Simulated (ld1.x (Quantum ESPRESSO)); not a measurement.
## Pseudopotential generation for Yb: ultrasoft, PBE, scalar-relativistic.

ld1.x (Quantum ESPRESSO) 7.5 input, shortened:

```
&input
   title='Yb', zed=70., rel=1, dft='PBE', iswitch=3,
   config='[Xe] 4f13 5d1 6s1 6p0'
 /
 &inputp
   pseudotype=3, tm=.true., lloc=-1, rcloc=1.95,
   nlcc=.false.,
   which_augfun='PSQ', rmatch_augfun=1.20
 /
6
5S  1  0   2.00   0.00  1.55  1.70  0.0
6S  2  0   1.00   0.00  1.55  1.70  0.0
5P  2  1   6.00   0.00  1.85  2.15  0.0
6P  3  1   0.00   0.00  1.85  2.15  0.0
5D  3  2   1.00   0.00  2.00  2.15  0.0
5D  3  2   0.00   2.95  2.00  2.15  0.0
 &test
   configts(1)='5s2 5p6 5d1 6s1 6p0'
 /
```

All-electron outer shells of the reference configuration (PBE, scalar-relativistic, ld1.x):

| shell | level (eV) | outermost node (bohr) | outermost maximum (bohr) |
| --- | --- | --- | --- |
| 5s | -66.01 | 0.58 | 1.07 |
| 5p | -37.69 | 0.62 | 1.22 |
| 4f | -16.27 | – | 0.48 |
| 6s | -10.07 | 1.43 | 2.97 |
| 5d | -7.96 | 0.70 | 1.80 |
| 6p | -5.98 | 1.73 | 3.86 |

**Question.** Does the generator finish with these settings?

**Answer.** Yes, a potential is produced and its reference levels are reproduced.

**Question.** Is the overlap operator S = 1 + Σ q|β⟩⟨β| positive definite (Bessel basis up to 400 Ry)?

**Answer.** No: its lowest eigenvalue is -2.649, in the s channel, so the generalised eigenproblem breaks down once the basis is large enough.

Test run stopped at test 1 of 7 (negative rho).

The ghost test of this file was not conclusive. Its overlap operator is not positive definite in a basis up to 400 Ry (lowest eigenvalue s -2.65, p -0.31, d -1.47), so the file is unfit for use: the generalised eigenproblem breaks down once the basis is large enough, and its test numbers describe a broken file.

Time and hardware: the calculation behind this needed 1.5 s (wall time) on one thread (processor not recorded).
